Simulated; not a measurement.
The same adduct formation along the group B, Al, Ga, In.

Calculated with an electronic-structure code (gas phase, PBE0-D4/def2-TZVP geometries, no zero-point term in ΔE). CBS: MP2 limit from def2 TZ/QZ plus the TZ coupled-cluster correction, frozen cores. This one scheme is used for every species. Elements past krypton have def2 core potentials. For Ga, In outer-core shells are correlated without core-valence functions, which leaves a few kJ/mol of doubt a bond. Scalar relativity is left out up to krypton. Each species was taken in one conformer, which may not be the lowest.

| reaction | CCSD(T)/CBS(def2) (kJ/mol) |
| --- | --- |
| `CBC` + H₂O → `C[BH-](C)[OH2+]` | -28 |
| `[CH3][AlH][CH3]` + H₂O → `[CH3][AlH-]([CH3])[OH2+]` | ? |
| `[CH3][GaH][CH3]` + H₂O → `[CH3][GaH-]([CH3])[OH2+]` | -51 |
| `[CH3][InH][CH3]` + H₂O → `[CH3][InH-]([CH3])[OH2+]` | -49 |

**Question.** Fill in the missing values. (Estimate.)

**Answer.** Computed: `[CH3][AlH][CH3]` + H₂O → `[CH3][AlH-]([CH3])[OH2+]`: -77.4 kJ/mol.

Largest T1 diagnostic: 0.012, for `[CH3][InH][CH3]`.

Wall-clock times of runs on species here: PBE0-D4/def2-TZVP vibrational analysis (9 runs), 0.8 s to 4.7 min each. They ran on 2 to 4 threads of AMD EPYC 7R13 or Arm Neoverse V2 (where recorded), plus one NVIDIA H100 GPU for one of the runs. Some shared hosts and GPUs; development build.
